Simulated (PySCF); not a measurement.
Mo(OCMe2)(CO)5: computed shieldings and shifts

Mo(OCMe2)(CO)5, C8H6MoO6, point group C1.

Bonds: Mo1-O2, Mo1-C12, Mo1-C14, Mo1-C16, Mo1-C18, Mo1-C20, O2-C3, C3-C4, C3-C5, C12-O13, C14-O15, C16-O17, C18-O19, C20-O21. C4 carries H6, H7, H8; C5 carries H9, H10, H11.

GIAO calculations in PySCF on the PBE0-D3(BJ)/def2-SVP structure: isolated species, scalar relativity only through the core potential, equivalent atoms averaged; basis pcSseg-1 (def2-TZVP on Mo).

(1) Give the isotropic shieldings (ppm) with PBE0, wB97X-D.

(2) And the chemical shifts, against references computed in the same way?

(3) Which part of the shielding of O2 depends on the functional?

Answers

(1) 
| atoms | environment | PBE0 | wB97X-D |
| --- | --- | --- | --- |
| O2 | oxygen bonded to C, Mo | -217.4 | -210.2 |
| O13 | oxygen bonded to C | -103.4 | -103.5 |
| O15/O17/O19/O21 | oxygen bonded to C | -83.0 | -85.3 |
| C12 | carbon bonded to Mo, O | -44.7 | -47.1 |
| C3 | carbon bonded to 2 C, O | -41.6 | -44.5 |
| C14/C16/C18/C20 | carbon bonded to Mo, O | -31.4 | -33.7 |
| C4/C5 | carbon bonded to C, 3 H | 151.9 | 151.6 |
| H6/H7/H8/H9/H10/H11 | hydrogen on a carbon bonded to C | 28.97 | 29.10 |
| HOMO–LUMO gap (eV) | – | 4.43 | 7.65 |

(2) 
```
              atoms  nucleus, reference   PBE0  wB97X-D
                 O2            17O, H2O  551.9    543.4
                O13            17O, H2O  438.0    436.7
    O15/O17/O19/O21            17O, H2O  417.6    418.5
                C12            13C, TMS  229.1    231.6
                 C3            13C, TMS  226.0    229.0
    C14/C16/C18/C20            13C, TMS  215.8    218.2
              C4/C5            13C, TMS   32.5     32.9
H6/H7/H8/H9/H10/H11             1H, TMS   2.30     2.28
```

(3) Diamagnetic: PBE0 403, wB97X-D 404 ppm; paramagnetic: PBE0 -621, wB97X-D -614 ppm. The diamagnetic part, set mainly by inner electrons, hardly moves; the paramagnetic part goes with low-lying magnetically allowed excitations and carries the spread.

Mo is described by an effective core potential, so it has no shielding of its own here; spin–orbit effects on the atoms bonded to it, which can be large, are absent, and the values of these neighbours are rough. Unscaled 17O shifts of doubly bonded oxygen tend to come out too high, by tens of ppm or more. Experimental scales use liquid or dissolved standards, which lie at an offset from isolated H2O (liquid H2O: subtract about 36 ppm).

Wall times with 21 atoms in the input: PBE0/pcSseg-1 Mo:def2-TZVP NMR shielding, 67 s; wB97X-D/pcSseg-1 Mo:def2-TZVP NMR shielding, 96 s. They ran on 2 threads of Intel Xeon 6975P-C. The times give a sense of scale, and aren't a controlled comparison. The hosts were shared with other jobs, which can slow a run.
